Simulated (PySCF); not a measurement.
Computed structure and properties of Tl(NC)3

System: Tl(NC)3 (singlet); start: template (D3h). Method: PySCF 2.14.0, RKS PBE, Tl def2-SVP with ECP60, N def2-SVP, C def2-SVP; non-relativistic Hamiltonian with scalar-relativistic core potentials where named; density fitting; no spin-orbit coupling.

Input of the relaxation:

```python
mol = gto.M(atom='''
Tl    -0.00000     0.00000    -0.00000
N      2.12971    -0.00003    -0.00000
C      3.30971    -0.00004    -0.00000
N     -1.06483     1.84440     0.00000
C     -1.65482     2.86631     0.00000
N     -1.06488    -1.84437    -0.00000
C     -1.65489    -2.86627    -0.00000''',
    basis={'Tl': 'def2-SVP', 'N': 'def2-SVP', 'C': 'def2-SVP'},
    ecp={'Tl': 'def2-SVP'},
    charge=0, spin=0)
mf = dft.RKS(mol, xc='PBE')
mf.grids.atom_grid = (50, 194)
mf = mf.density_fit()  # fitting sets: Tl def2-universal-JKFIT, N def2-universal-JKFIT, C def2-universal-JKFIT
mf.conv_tol = 1e-08; mf.max_cycle = 55
mf.kernel(dm0)  # dm0: converged density of the start geometry
# quasi-Newton relaxation in Cartesian coordinates to a largest gradient under 0.00045 Eh/bohr, steps kept in the point group
```

Run from Python with OMP_NUM_THREADS=2; the lines above give its settings. Where DIIS fails, smearing, a level shift and second-order steps follow.
It took 46 s on 2 threads of Arm Neoverse V1, on a shared host, from the converged density of the start.

Course of the relaxation:

```csv
step,energy above end (eV),largest force component within the symmetry (eV/Å)
0,0.0365,1.597
1,0.0275,1.375
2,0.0003,0.110
3,0.0001,0.011
4,0.0000,0.013
```

Relaxed geometry (D3h):

```xyz
7

Tl    0.0000    0.0000    0.0000
N     2.1370    0.0000    0.0000
C     3.3320    0.0000    0.0000
N    -1.0685    1.8507    0.0000
C    -1.6660    2.8856    0.0000
N    -1.0685   -1.8507    0.0000
C    -1.6660   -2.8855    0.0000
```

```json
{"contact": "Tl1–N2 (NC)", "Å": "2.137"}
{"contact": "Tl1–N4 (NC)", "Å": "2.137"}
{"contact": "Tl1–N6 (NC)", "Å": "2.137"}
```

On the finer grid (75, 302):

```json
{
  "HOMO": "-7.71 eV",
  "LUMO": "-5.34 eV",
  "Dipole about the centre of mass": "0.00 D",
  "Set of Mulliken populations of Tl1 outside the core potential": "s 3.15, p 6.95, d 10.07",
  "D3(BJ) dispersion energy (not in the energies)": "-0.177 eV"
}
```

```tsv
atom	Mulliken (e)	Löwdin (e)	spin (e)
Tl1	0.83	0.54	0.00
N2	-0.16	-0.12	0.00
C3	-0.12	-0.06	0.00
N4	-0.16	-0.12	0.00
C5	-0.12	-0.06	0.00
N6	-0.16	-0.12	0.00
C7	-0.12	-0.06	0.00
```

On the grid (50, 194), as all that follows. Harmonic modes: a minimum within the noise of the softest modes; lowest 49 cm⁻¹ (negative: unstable), highest 2076 cm⁻¹, zero-point energy 0.517 eV.

Taking off one NC (charge -1, singlet; the rest: singlet) in vacuum, both parts rigid, costs 8.57 eV; the small basis without counterpoise inflates it. Most of it is the attraction of opposite charges; other ways to part are cheaper, and one spin state was tried for the rest.

Rigid scan of NC along the line from its metal:

(distance to N2 (Å), energy (eV)): (1.84, 0.856), (1.94, 0.320), (2.04, 0.068), (2.14, 0.000), (2.24, 0.047), (2.34, 0.164), (2.54, 0.490), (2.84, 1.010), (3.24, 1.571), (3.74, 2.034)

One start shape was tried, so this needn't be the lowest isomer.
